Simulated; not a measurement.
Sb+, 50 electrons, occupied as [Kr] 4d10 5s2 5p2 (the NIST ground configuration).

All-electron calculation, scalar-relativistic Kohn-Sham, SOGGA, spin-unpolarised, spherical densities, point nucleus. Program: a radial shooting solver on a logarithmic mesh with Libxc functionals.

Energy parts (Ry):
part                        energy
total                 -12955.88728
kinetic                13550.28748
electron-nucleus      -31311.47216
Hartree                 5138.57208
exchange-correlation    -333.27468

Orbitals (lengths in bohr, moments of r in powers of bohr; r(90%) holds 90 % of the orbital's charge):
1s: occ. 2; eigenvalue (Ry) -2226.896; r(90%) 0.0511
2s: occ. 2; eigenvalue (Ry) -339.4072; r(90%) 0.190
2p: occ. 6; eigenvalue (Ry) -304.8161; r(90%) 0.174
3s: occ. 2; eigenvalue (Ry) -67.02354; r(90%) 0.486
3p: occ. 6; eigenvalue (Ry) -55.74833; r(90%) 0.494
3d: occ. 10; eigenvalue (Ry) -38.53009; r(90%) 0.481
4s: occ. 2; eigenvalue (Ry) -11.54530; r(90%) 1.14
4p: occ. 6; eigenvalue (Ry) -8.09184; r(90%) 1.25
4d: occ. 10; eigenvalue (Ry) -3.07800; r(90%) 1.59
5s: occ. 2; eigenvalue (Ry) -1.51366; r(90%) 3.15
5p: occ. 2; eigenvalue (Ry) -0.87666; r(90%) 3.96
6s: occ. 0; eigenvalue (Ry) -0.33112; r(90%) 8.11

The highest occupied level is 5p at -11.928 eV. Summed over all electrons, <r^2> = 47.84 bohr^2, which gives a Langevin (diamagnetic) susceptibility term of -37.9 x 10^-6 cm^3/mol. For comparison, the ionisation energy in NIST's Atomic Spectra Database is 16.63 eV (measured). In exact Kohn-Sham theory the highest level is minus the ionisation energy, but local and semilocal functionals leave it too shallow, through self-interaction and a potential that decays too fast; potentials with the right tail come closer.

Beside tabulated values, note that spin-unpolarised runs miss the spin-polarisation part of the exchange energy of open shells.

The calculation behind this took 0.15 s on one thread (processor not recorded).
